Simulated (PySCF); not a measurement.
PySCF input file for C4H6O3, SMILES O=C1OC(CO1)C, HF/def2-TZVP. Coordinates come from a PBE-D3(BJ)/def2-SVP optimisation. The values are those of a single conformer.

```python
import numpy as np
from pyscf import gto, scf, dft, lo
from pyscf.data import radii
from pyscf.prop.polarizability import rks as pol

mol = gto.M(
    atom='''
    C     2.13807776   -0.17740607    0.37795684
    C     0.97969461   -0.38496779   -0.58582589
    C    -0.04983499   -1.43883235   -0.12754028
    O    -1.06136858   -0.65686517    0.51060826
    C    -0.96261221    0.64414568    0.09128527
    O    -1.75296942    1.50826174    0.34508044
    O     0.17051320    0.80725219   -0.65791552
    H     1.76363555   -0.01619892    1.40932827
    H     2.73628160    0.70525320    0.08076207
    H     2.80127224   -1.06593758    0.38117948
    H     1.35046710   -0.59181726   -1.61010730
    H    -0.49643361   -1.99490388   -0.98007170
    H     0.36342448   -2.16322241    0.60146826
    ''',
    basis='def2-TZVP',
    charge=0,
    spin=0,
    max_memory=1600,
    verbose=4,
)
mf = scf.RHF(mol).density_fit(auxbasis='def2-universal-jkfit')
mf.conv_tol = 1e-10
mf.max_cycle = 100
mf.kernel()
mf.analyze()

dm = mf.make_rdm1()
dma, dmb = (dm[0], dm[1]) if dm.ndim == 3 else (dm / 2, dm / 2)
S, Zs, sl = mol.intor('int1e_ovlp'), mol.atom_charges(), mol.aoslice_by_atom()[:, 2:]
def atom_sum(d, blocks=sl):
    return np.array([d[p0:p1].sum() for p0, p1 in blocks])
pop = {'Mulliken': (atom_sum(np.diag(dma @ S)), atom_sum(np.diag(dmb @ S)))}
for name, c in (('lowdin', lo.orth_ao(mol, 'lowdin', pre_orth_ao=None)), ('meta_lowdin', lo.orth_ao(mol, 'meta_lowdin'))):
    c = S @ c
    pop[name] = (atom_sum(np.diag(c.T @ dma @ c)), atom_sum(np.diag(c.T @ dmb @ c)))
orbo = mf.mo_coeff[:, mf.mo_occ > 0]
c = S @ lo.vec_lowdin(lo.iao.iao(mol, orbo), S)
ref = lo.iao.reference_mol(mol).aoslice_by_atom()[:, 2:]
pop['IAO'] = (atom_sum(np.diag(c.T @ dma @ c), ref), atom_sum(np.diag(c.T @ dmb @ c), ref))
for name, (a, b) in pop.items():
    print(name, 'charges', (Zs - a - b).round(4), 'spin', (a - b).round(4))
PS, RS = (dma + dmb) @ S, (dma - dmb) @ S
mayer = np.array([[(PS[a:b, c:d] * PS[c:d, a:b].T + RS[a:b, c:d] * RS[c:d, a:b].T).sum() for c, d in sl] for a, b in sl])
c = S @ lo.orth_ao(mol, 'lowdin', pre_orth_ao=None)
wa, wb = c.T @ dma @ c, c.T @ dmb @ c
wiberg = np.array([[2 * (wa[a:b, e:f]**2 + wb[a:b, e:f]**2).sum() for e, f in sl] for a, b in sl])
for i in range(mol.natm):
    for j in range(i):
        if max(mayer[i, j], wiberg[i, j]) > 0.1:
            print(f'bond order {mol.atom_symbol(j)}{j + 1}-{mol.atom_symbol(i)}{i + 1}: Mayer {mayer[i, j]:.3f}, Wiberg (Lowdin) {wiberg[i, j]:.3f}')
# multipoles about the centre of nuclear charge
Zn = np.array([gto.charge(mol.atom_pure_symbol(i)) for i in range(mol.natm)])
O = Zn @ mol.atom_coords() / Zn.sum()
R = mol.atom_coords() - O
with mol.with_common_orig(O):
    r, rr = mol.intor('int1e_r'), mol.intor('int1e_rr').reshape(3, 3, mol.nao, mol.nao)
dip = (Zs @ R - np.einsum('xij,ij->x', r, dma + dmb)) * 2.541746473
q2 = np.einsum('a,ax,ay->xy', Zs, R, R) - np.einsum('xyij,ij->xy', rr, dma + dmb)
quad = (1.5 * q2 - 0.5 * np.trace(q2) * np.eye(3)) * 1.3450342
print('dipole / D', dip.round(4), 'traceless quadrupole (Buckingham) / D A', quad.round(4))
# charges fitted to the electrostatic potential on shells of 1.4 to 2.0 van der Waals radii
rv = radii.VDW[Zn]
leb = dft.LebedevGrid.MakeAngularGrid(50)[:, :3]
pts = np.vstack([p for s in (1.4, 1.6, 1.8, 2.0) for i in range(mol.natm) for p in [mol.atom_coord(i) + s * rv[i] * leb]
                 for p in [p[(np.linalg.norm(p[:, None] - mol.atom_coords(), axis=2) >= s * rv - 1e-6).all(1)]]])
A = 1 / np.linalg.norm(pts[:, None] - mol.atom_coords(), axis=2)
V = A @ Zs - np.hstack([np.einsum('gij,ij->g', mol.intor('int1e_grids', grids=p), dma + dmb) for p in np.array_split(pts, 40)])
n = mol.natm
esp = np.linalg.solve(np.block([[A.T @ A, np.ones((n, 1))], [np.ones((1, n)), np.zeros((1, 1))]]), np.r_[A.T @ V, mol.charge])[:n]
print('ESP charges', esp.round(4))
p = pol.Polarizability(mf)
p.max_cycle_cphf = 60
try:
    alpha = p.polarizability()
except RuntimeError as err:
    print('polarisability failed:', err)
```

It prints:

```
[...]
MO #239 energy= 7.3631529216794    occ= 0
MO #240 energy= 7.40341471160297   occ= 0
MO #241 energy= 7.55688053677344   occ= 0
MO #242 energy= 7.58512572536689   occ= 0
MO #243 energy= 7.69393810028337   occ= 0
MO #244 energy= 7.78182248444378   occ= 0
MO #245 energy= 7.90066973393292   occ= 0
MO #246 energy= 7.91538970776464   occ= 0
MO #247 energy= 23.3548936249657   occ= 0
MO #248 energy= 23.4225880844223   occ= 0
MO #249 energy= 23.5539696746318   occ= 0
MO #250 energy= 24.4372130813447   occ= 0
MO #251 energy= 45.4447641484094   occ= 0
MO #252 energy= 45.5927439964448   occ= 0
MO #253 energy= 45.7473512683884   occ= 0
 ** Mulliken pop on meta-lowdin orthogonal AOs  **
 ** Mulliken pop  **
pop of  0 C 1s            1.99999
pop of  0 C 2s            1.03316
pop of  0 C 3s            0.00227
pop of  0 C 4s            0.00138
pop of  0 C 5s            0.00003
pop of  0 C 2px           1.05003
pop of  0 C 2py           1.10934
pop of  0 C 2pz           1.06665
pop of  0 C 3px           0.00309
pop of  0 C 3py           0.00236
pop of  0 C 3pz           0.00272
pop of  0 C 4px           0.00044
pop of  0 C 4py           0.00053
pop of  0 C 4pz           0.00044
pop of  0 C 3dxy          0.00229
pop of  0 C 3dyz          0.00068
pop of  0 C 3dz^2         0.00170
pop of  0 C 3dxz          0.00271
pop of  0 C 3dx2-y2       0.00147
pop of  0 C 4dxy          0.00042
pop of  0 C 4dyz          0.00014
pop of  0 C 4dz^2         0.00046
pop of  0 C 4dxz          0.00014
pop of  0 C 4dx2-y2       0.00011
pop of  0 C 4f-3          0.00005
pop of  0 C 4f-2          0.00022
pop of  0 C 4f-1          0.00008
pop of  0 C 4f+0          0.00043
pop of  0 C 4f+1          0.00078
pop of  0 C 4f+2          0.00004
pop of  0 C 4f+3          0.00087
pop of  1 C 1s            1.99999
pop of  1 C 2s            0.98309
pop of  1 C 3s            0.00323
pop of  1 C 4s            0.00050
pop of  1 C 5s            0.00007
pop of  1 C 2px           0.94411
pop of  1 C 2py           0.78632
pop of  1 C 2pz           1.07961
pop of  1 C 3px           0.00346
pop of  1 C 3py           0.00460
pop of  1 C 3pz           0.00356
pop of  1 C 4px           0.00023
pop of  1 C 4py           0.00026
pop of  1 C 4pz           0.00084
pop of  1 C 3dxy          0.00385
pop of  1 C 3dyz          0.00218
pop of  1 C 3dz^2         0.00282
pop of  1 C 3dxz          0.00344
pop of  1 C 3dx2-y2       0.00190
pop of  1 C 4dxy          0.00037
pop of  1 C 4dyz          0.00028
pop of  1 C 4dz^2         0.00046
pop of  1 C 4dxz          0.00034
pop of  1 C 4dx2-y2       0.00041
pop of  1 C 4f-3          0.00014
pop of  1 C 4f-2          0.00032
pop of  1 C 4f-1          0.00014
pop of  1 C 4f+0          0.00041
pop of  1 C 4f+1          0.00077
pop of  1 C 4f+2          0.00015
pop of  1 C 4f+3          0.00057
pop of  2 C 1s            1.99999
pop of  2 C 2s            1.00788
pop of  2 C 3s            0.00334
pop of  2 C 4s            0.00093
pop of  2 C 5s            0.00007
pop of  2 C 2px           0.87953
pop of  2 C 2py           0.98916
pop of  2 C 2pz           1.03073
pop of  2 C 3px           0.00514
pop of  2 C 3py           0.00404
pop of  2 C 3pz           0.00439
pop of  2 C 4px           0.00033
pop of  2 C 4py           0.00063
pop of  2 C 4pz           0.00078
pop of  2 C 3dxy          0.00432
pop of  2 C 3dyz          0.00366
pop of  2 C 3dz^2         0.00266
pop of  2 C 3dxz          0.00300
pop of  2 C 3dx2-y2       0.00156
pop of  2 C 4dxy          0.00030
pop of  2 C 4dyz          0.00044
pop of  2 C 4dz^2         0.00012
pop of  2 C 4dxz          0.00042
pop of  2 C 4dx2-y2       0.00036
pop of  2 C 4f-3          0.00022
pop of  2 C 4f-2          0.00138
pop of  2 C 4f-1          0.00056
pop of  2 C 4f+0          0.00010
pop of  2 C 4f+1          0.00006
pop of  2 C 4f+2          0.00013
pop of  2 C 4f+3          0.00012
pop of  3 O 1s            1.99999
pop of  3 O 2s            1.62392
pop of  3 O 3s            0.00415
pop of  3 O 4s            0.00115
pop of  3 O 5s            0.00006
pop of  3 O 2px           1.67909
pop of  3 O 2py           1.32466
pop of  3 O 2pz           1.75499
pop of  3 O 3px           0.00465
pop of  3 O 3py           0.00577
pop of  3 O 3pz           0.00361
pop of  3 O 4px           0.00132
pop of  3 O 4py           0.00109
pop of  3 O 4pz           0.00154
pop of  3 O 3dxy          0.00224
pop of  3 O 3dyz          0.00284
pop of  3 O 3dz^2         0.00228
pop of  3 O 3dxz          0.00353
pop of  3 O 3dx2-y2       0.00301
pop of  3 O 4dxy          0.00019
pop of  3 O 4dyz          0.00016
pop of  3 O 4dz^2         0.00019
pop of  3 O 4dxz          0.00027
pop of  3 O 4dx2-y2       0.00014
pop of  3 O 4f-3          0.00032
pop of  3 O 4f-2          0.00009
pop of  3 O 4f-1          0.00010
pop of  3 O 4f+0          0.00018
pop of  3 O 4f+1          0.00006
pop of  3 O 4f+2          0.00012
pop of  3 O 4f+3          0.00012
pop of  4 C 1s            1.99999
pop of  4 C 2s            0.79987
pop of  4 C 3s            0.01412
pop of  4 C 4s            0.00064
pop of  4 C 5s            0.00037
pop of  4 C 2px           0.78353
pop of  4 C 2py           0.79869
pop of  4 C 2pz           0.72434
pop of  4 C 3px           0.01099
pop of  4 C 3py           0.01356
pop of  4 C 3pz           0.00650
pop of  4 C 4px           0.00076
pop of  4 C 4py           0.00079
pop of  4 C 4pz           0.00055
pop of  4 C 3dxy          0.00458
pop of  4 C 3dyz          0.00674
pop of  4 C 3dz^2         0.00508
pop of  4 C 3dxz          0.00530
pop of  4 C 3dx2-y2       0.00912
pop of  4 C 4dxy          0.00071
pop of  4 C 4dyz          0.00050
pop of  4 C 4dz^2         0.00015
pop of  4 C 4dxz          0.00044
pop of  4 C 4dx2-y2       0.00086
pop of  4 C 4f-3          0.00109
pop of  4 C 4f-2          0.00068
pop of  4 C 4f-1          0.00057
pop of  4 C 4f+0          0.00071
pop of  4 C 4f+1          0.00077
pop of  4 C 4f+2          0.00083
pop of  4 C 4f+3          0.00109
pop of  5 O 1s            1.99999
pop of  5 O 2s            1.67341
pop of  5 O 3s            0.01032
pop of  5 O 4s            0.00083
pop of  5 O 5s            0.00007
pop of  5 O 2px           1.58933
pop of  5 O 2py           1.62509
pop of  5 O 2pz           1.58210
pop of  5 O 3px           0.00344
pop of  5 O 3py           0.00398
pop of  5 O 3pz           0.00304
pop of  5 O 4px           0.00072
pop of  5 O 4py           0.00065
pop of  5 O 4pz           0.00097
pop of  5 O 3dxy          0.00829
pop of  5 O 3dyz          0.00332
pop of  5 O 3dz^2         0.00271
pop of  5 O 3dxz          0.00240
pop of  5 O 3dx2-y2       0.00390
pop of  5 O 4dxy          0.00046
pop of  5 O 4dyz          0.00015
pop of  5 O 4dz^2         0.00015
pop of  5 O 4dxz          0.00012
pop of  5 O 4dx2-y2       0.00021
pop of  5 O 4f-3          0.00035
pop of  5 O 4f-2          0.00027
pop of  5 O 4f-1          0.00015
pop of  5 O 4f+0          0.00013
pop of  5 O 4f+1          0.00012
pop of  5 O 4f+2          0.00004
pop of  5 O 4f+3          0.00041
pop of  6 O 1s            1.99999
pop of  6 O 2s            1.62948
pop of  6 O 3s            0.00417
pop of  6 O 4s            0.00108
pop of  6 O 5s            0.00006
pop of  6 O 2px           1.41245
pop of  6 O 2py           1.61659
pop of  6 O 2pz           1.73350
pop of  6 O 3px           0.00554
pop of  6 O 3py           0.00426
pop of  6 O 3pz           0.00409
pop of  6 O 4px           0.00117
pop of  6 O 4py           0.00126
pop of  6 O 4pz           0.00150
pop of  6 O 3dxy          0.00289
pop of  6 O 3dyz          0.00227
pop of  6 O 3dz^2         0.00264
pop of  6 O 3dxz          0.00318
pop of  6 O 3dx2-y2       0.00265
pop of  6 O 4dxy          0.00021
pop of  6 O 4dyz          0.00023
pop of  6 O 4dz^2         0.00019
pop of  6 O 4dxz          0.00019
pop of  6 O 4dx2-y2       0.00012
pop of  6 O 4f-3          0.00007
pop of  6 O 4f-2          0.00008
pop of  6 O 4f-1          0.00006
pop of  6 O 4f+0          0.00011
pop of  6 O 4f+1          0.00022
pop of  6 O 4f+2          0.00018
pop of  6 O 4f+3          0.00024
pop of  7 H 1s            0.89269
pop of  7 H 2s            0.00445
pop of  7 H 3s            0.00181
pop of  7 H 2px           0.00009
pop of  7 H 2py           0.00005
pop of  7 H 2pz           0.00123
pop of  8 H 1s            0.88144
pop of  8 H 2s            0.00490
pop of  8 H 3s            0.00187
pop of  8 H 2px           0.00041
pop of  8 H 2py           0.00084
pop of  8 H 2pz           0.00006
pop of  9 H 1s            0.89505
pop of  9 H 2s            0.00418
pop of  9 H 3s            0.00166
pop of  9 H 2px           0.00065
pop of  9 H 2py           0.00073
pop of  9 H 2pz           0.00002
pop of  10 H 1s           0.88546
pop of  10 H 2s           0.00590
pop of  10 H 3s           0.00223
pop of  10 H 2px          0.00027
pop of  10 H 2py          0.00013
pop of  10 H 2pz          0.00137
pop of  11 H 1s           0.89014
pop of  11 H 2s           0.00587
pop of  11 H 3s           0.00217
pop of  11 H 2px          0.00047
pop of  11 H 2py          0.00050
pop of  11 H 2pz          0.00085
pop of  12 H 1s           0.87942
pop of  12 H 2s           0.00577
pop of  12 H 3s           0.00219
pop of  12 H 2px          0.00021
pop of  12 H 2py          0.00079
pop of  12 H 2pz          0.00075
 [note: PySCF takes these on meta-Lowdin orbitals]
 ** Mulliken atomic charges  **
charge of    0C =     -0.28504
charge of    1C =      0.17159
charge of    2C =      0.05364
charge of    3O =     -0.42184
charge of    4C =      0.80609
charge of    5O =     -0.51711
charge of    6O =     -0.43068
charge of    7H =      0.09967
charge of    8H =      0.11047
charge of    9H =      0.09771
charge of   10H =      0.10463
charge of   11H =      0.10000
charge of   12H =      0.11087
Dipole moment(X, Y, Z, Debye):  4.20434, -4.12678, -1.11163
Mulliken charges [-0.3722  0.185   0.0072 -0.3503  0.6036 -0.4254 -0.3561  0.1249  0.1329
  0.1149  0.1064  0.109   0.1201] spin [0. 0. 0. 0. 0. 0. 0. 0. 0. 0. 0. 0. 0.]
lowdin charges [-0.2616 -0.2779 -0.2171  0.1921 -0.468   0.0586  0.2076  0.1248  0.1257
  0.1219  0.1405  0.1237  0.1295] spin [0. 0. 0. 0. 0. 0. 0. 0. 0. 0. 0. 0. 0.]
meta_lowdin charges [-0.285   0.1716  0.0536 -0.4218  0.8061 -0.5171 -0.4307  0.0997  0.1105
  0.0977  0.1046  0.1     0.1109] spin [0. 0. 0. 0. 0. 0. 0. 0. 0. 0. 0. 0. 0.]
IAO charges [-3.673e-01  1.363e-01 -3.000e-04 -4.306e-01  8.332e-01 -5.317e-01
 -4.372e-01  1.280e-01  1.400e-01  1.251e-01  1.353e-01  1.292e-01
  1.400e-01] spin [0. 0. 0. 0. 0. 0. 0. 0. 0. 0. 0. 0. 0.]
bond order C1-C2: Mayer 0.995, Wiberg (Lowdin) 1.256
bond order C1-C3: Mayer 0.024, Wiberg (Lowdin) 0.130
bond order C2-C3: Mayer 0.966, Wiberg (Lowdin) 1.142
bond order C2-O4: Mayer 0.005, Wiberg (Lowdin) 0.110
bond order C3-O4: Mayer 0.894, Wiberg (Lowdin) 1.364
bond order C2-C5: Mayer 0.025, Wiberg (Lowdin) 0.188
bond order C3-C5: Mayer 0.024, Wiberg (Lowdin) 0.196
bond order O4-C5: Mayer 1.107, Wiberg (Lowdin) 1.569
bond order O4-O6: Mayer -0.012, Wiberg (Lowdin) 0.123
bond order C5-O6: Mayer 2.076, Wiberg (Lowdin) 2.734
bond order C2-O7: Mayer 0.865, Wiberg (Lowdin) 1.302
bond order C3-O7: Mayer -0.000, Wiberg (Lowdin) 0.111
bond order C5-O7: Mayer 1.125, Wiberg (Lowdin) 1.578
bond order O6-O7: Mayer -0.011, Wiberg (Lowdin) 0.124
bond order C1-H8: Mayer 0.966, Wiberg (Lowdin) 0.900
bond order C1-H9: Mayer 0.982, Wiberg (Lowdin) 0.903
bond order C1-H10: Mayer 0.980, Wiberg (Lowdin) 0.901
bond order C2-H11: Mayer 0.977, Wiberg (Lowdin) 0.839
bond order C3-H12: Mayer 0.979, Wiberg (Lowdin) 0.889
bond order C3-H13: Mayer 0.977, Wiberg (Lowdin) 0.886
dipole / D [ 4.2043 -4.1268 -1.1116] traceless quadrupole (Buckingham) / D A [[-2.5553  4.2297  3.2463]
 [ 4.2297 -0.9128  1.8222]
 [ 3.2463  1.8222  3.4682]]
ESP charges [-0.5766  0.382  -0.0414 -0.3838  0.8859 -0.5728 -0.4505  0.1809  0.1843
  0.1332  0.0501  0.088   0.1208]
Isotropic polarizability 51.3573092352
Polarizability anisotropy 11.9302953053
```

Self-consistency was reached. The polarizability is in bohr³. The printed anisotropy uses only the diagonal elements of the tensor in the input axes; it leaves out the off-diagonal ones (xy −6.47, xz −2.37, yz 1.66 bohr³), so the true, rotation-invariant anisotropy is larger.
